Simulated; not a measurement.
Ionisation ladder of tin, from Sn22+ to Sn43+. Each ion is in the ground configuration listed by NIST, and IE = E(next ion) - E(this ion). Method: scalar-relativistic Kohn-Sham, PBE, spin-polarised, spherical densities, finite nucleus; open shells are filled with parallel spins first (spin-orbit coupling, left out, can overturn this in heavy ions); Fermi nuclear charge, rms radius 4.6519 fm; computed with a radial shooting solver on a logarithmic mesh with Libxc functionals.

species  configuration  IE, Delta-SCF (eV)  -e(HOMO) (eV)     HOMO  IE, NIST (eV)       kind  error (eV)
Sn22+        [Ar] 3d10              1131.1         1096.6       3d           1127     theory        +4.1
Sn23+         [Ar] 3d9              1201.6         1166.5  3d down           1195     theory        +6.6
Sn24+         [Ar] 3d8              1273.3         1237.6  3d down           1269     theory        +4.3
Sn25+         [Ar] 3d7              1346.3         1310.0  3d down           1347     theory        -0.7
Sn26+         [Ar] 3d6              1420.2         1383.5  3d down           1421     theory        -0.8
Sn27+         [Ar] 3d5              1517.5         1479.0    3d up           1508     theory        +9.5
Sn28+         [Ar] 3d4              1596.2         1557.1    3d up           1596     theory        +0.2
Sn29+         [Ar] 3d3              1676.1         1636.4    3d up           1676     theory        +0.1
Sn30+         [Ar] 3d2              1757.1         1716.8    3d up           1763     theory        -5.9
Sn31+         [Ar] 3d1              1839.0         1798.3    3d up           1844     theory        -5.0
Sn32+             [Ar]              2094.8         2059.0       3p           2074  semi-emp.       +20.8
Sn33+     [Ne] 3s2 3p5              2167.9         2132.1  3p down           2142  semi-emp.       +25.8
Sn34+     [Ne] 3s2 3p4              2240.0         2204.8  3p down           2227  semi-emp.       +13.0
Sn35+     [Ne] 3s2 3p3              2336.1         2298.8    3p up           2326  semi-emp.       +10.1
Sn36+     [Ne] 3s2 3p2              2411.8         2374.7    3p up           2443  semi-emp.       -31.2
Sn37+     [Ne] 3s2 3p1              2486.5         2450.0    3p up           2499  semi-emp.       -12.5
Sn38+         [Ne] 3s2              2688.6         2655.0       3s           2687  semi-emp.        +1.6
Sn39+         [Ne] 3s1              2770.0         2736.0    3s up         2762.5  semi-emp.        +7.6
Sn40+             [Ne]              6495.1         6393.1       2p           6421  semi-emp.       +74.1
Sn41+     [He] 2s2 2p5              6702.3         6600.8  2p down           6631  semi-emp.       +71.3
Sn42+     [He] 2s2 2p4              6906.7         6807.0  2p down           6859  semi-emp.       +47.7
Sn43+     [He] 2s2 2p3              7185.4         7078.6    2p up           7080  semi-emp.      +105.4

Reference values: NIST Atomic Spectra Database (exp. = measured, semi-emp. = semi-empirical, theory = theoretical value adopted there). The ionisation energy per charge of the ion left behind rises most, in proportion, at Sn40+ ([Ne]), from 69.251 to 158.42 eV. Against the entries that are not theoretical the mean signed error is +0.5 % and the largest +1.5 %. Open shells are spherical and high-spin; term and fine-structure splittings are not resolved. Spin-orbit splitting is averaged out at the scalar-relativistic level.

Timing: 23 timed runs behind this needed 0.09 to 0.19 s of wall time each (median 0.15 s), on one thread (processor not recorded).
